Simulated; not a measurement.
An input meant for Mn(dadMe)Br2 (C₄H₈Br₂MnN₂) (charge 0, sextet).

```yaml
crystal:
  periodic: [false, false, false]
  atoms:
    - {symbol: Mn, position_ang: [-1.259348, 0.008144, -0.891188]}
    - {symbol: N, position_ang: [-0.688481, -0.055878, 1.159323]}
    - {symbol: C, position_ang: [-1.588877, 0.094705, 2.281715]}
    - {symbol: C, position_ang: [0.604165, 0.033693, 1.318020]}
    - {symbol: C, position_ang: [1.442913, -0.044476, 0.132952]}
    - {symbol: N, position_ang: [0.864738, 0.054689, -1.033286]}
    - {symbol: C, position_ang: [1.623544, -0.095252, -2.256011]}
    - {symbol: H, position_ang: [-2.276511, 0.939251, 2.064116]}
    - {symbol: H, position_ang: [-1.058185, 0.276449, 3.241018]}
    - {symbol: H, position_ang: [-2.219973, -0.814081, 2.374406]}
    - {symbol: H, position_ang: [1.066000, 0.165755, 2.317287]}
    - {symbol: H, position_ang: [2.537387, -0.189878, 0.235932]}
    - {symbol: H, position_ang: [2.703305, -0.285643, -2.074822]}
    - {symbol: H, position_ang: [1.184054, -0.933882, -2.836536]}
    - {symbol: H, position_ang: [1.508040, 0.817416, -2.877690]}
    - {symbol: Br, position_ang: [-2.742776, 1.859241, -0.830125]}
    - {symbol: Br, position_ang: [-1.699983, -1.830251, -2.325102]}
basis:
  gaussian: {orbitals: 6-31G, nuclear_model: gaussian}
total_charge: -2
magnetization: {spin_polarized: true, initial_magnetization: 1}
hamiltonian: {xc: {name: BHLYP}}
scf: {omitted_lower_state_checks: [starts]}
output: {forces: true}
```

```sh
$ dft run in.yaml --threads 4 --pin off --events-out ev --progress --plain --max-ram 9574MiB
```

Shortened log:

```
Functional definition: BHLYP
  name "BHLYP"
  cite "Becke, J. Chem. Phys. 98, 1372 (1993) doi:10.1063/1.464304"
  cite "Becke, Phys. Rev. A 38, 3098 (1988) doi:10.1103/PhysRevA.38.3098"
  cite "Lee, Yang & Parr, Phys. Rev. B 37, 785 (1988) doi:10.1103/PhysRevB.37.785"
  parameter a = 0.5
  exchange = (1 - a)*b88_x + a*exact_x
  correlation = lyp_c
these checks for a lower state are left out or cut short: starts
1830 factors; integrals over basis functions are off by at most 3.9e-4 eV
mean field evaluation 1: about -178634.3119 eV, gradient 1.8e1 eV
mean field evaluation 2: about -178631.6922 eV, gradient 3.8e1 eV
mean field evaluation 4: about -178636.8122 eV, gradient 3.5e0 eV
mean field evaluation 8: about -178637.2676 eV, gradient 6.4e-1 eV
mean field evaluation 16: about -178637.3047 eV, gradient 5.9e-2 eV
mean field evaluation 32: about -178638.1882 eV, gradient 3.7e-2 eV
mean field -178638.20343700 eV, -6564.8328909865 hartree, gradient 3.9e-6 eV, S^2 2.434135; 0 other end points of the search recorded, 0 dependent functions left out
the calculation of the forces begins
reference -178638.20367588 eV, -6564.8328997651 hartree; 72, 71 occupied and 85, 86 virtual orbitals, 1830 factors
Total energy: -178638.20367588 eV, -6564.8328997651 hartree
Atom 0 at    -1.259348     0.008144    -0.891188 Å, force     3.491430    -0.018378     2.488991 eV/Å
Atom 1 at    -0.688481    -0.055878     1.159323 Å, force    -4.692462    -0.020347    -1.013380 eV/Å
Atom 2 at    -1.588877     0.094705     2.281715 Å, force    -0.091454     0.093420    -0.892488 eV/Å
Atom 3 at     0.604165     0.033693     1.318020 Å, force     6.813602    -0.352762    -2.140784 eV/Å
Atom 4 at     1.442913    -0.044476     0.132952 Å, force     0.240466     0.336254     7.138394 eV/Å
Atom 5 at     0.864738     0.054689    -1.033286 Å, force    -2.556566     0.008595    -4.096798 eV/Å
Atom 6 at     1.623544    -0.095252    -2.256011 Å, force    -0.878058    -0.090114     0.207994 eV/Å
Atom 7 at    -2.276511     0.939251     2.064116 Å, force     0.169284    -0.332248     0.585859 eV/Å
Atom 8 at    -1.058185     0.276449     3.241018 Å, force    -0.276396    -0.064120    -0.250911 eV/Å
Atom 9 at    -2.219973    -0.814081     2.374406 Å, force     0.142676     0.386716     0.417768 eV/Å
Atom 10 at     1.066000     0.165755     2.317287 Å, force    -0.198511    -0.333013    -0.445563 eV/Å
Atom 11 at     2.537387    -0.189878     0.235932 Å, force    -0.488596     0.355063    -0.040555 eV/Å
Atom 12 at     2.703305    -0.285643    -2.074822 Å, force    -0.337040     0.071319    -0.172672 eV/Å
Atom 13 at     1.184054    -0.933882    -2.836536 Å, force     0.605457     0.331425    -0.030793 eV/Å
Atom 14 at     1.508040     0.817416    -2.877690 Å, force     0.439079    -0.390297    -0.003928 eV/Å
Atom 15 at    -2.742776     1.859241    -0.830125 Å, force    -1.604371     1.626426    -0.263738 eV/Å
Atom 16 at    -1.699983    -1.830251    -2.325102 Å, force    -0.778539    -1.607939    -1.487396 eV/Å
Dipole moment:    -0.392095     0.006738    -0.274464 e Å
Checks for a lower state left out: starts
```

In this input the charge is far from what the species holds (-2 typed, 0 meant). Self-consistency was reached. The result belongs to that input, not to the species as meant.

The 6-31G sets use Cartesian d functions. A multiply charged anion in the gas phase is held together partly by the finite basis. The highest occupied level of an anion often lies above zero with these methods, and sets without diffuse functions describe the outer electron poorly. The charge -2 doublet is spin-contaminated (final ⟨S²⟩ up to 2.43, 0.75 for a pure state).

Run time: the run behind this (17 atoms in its input) took 88 s of wall time on 4 threads of Arm Neoverse V2. The host was shared with other jobs. The program was a development build.
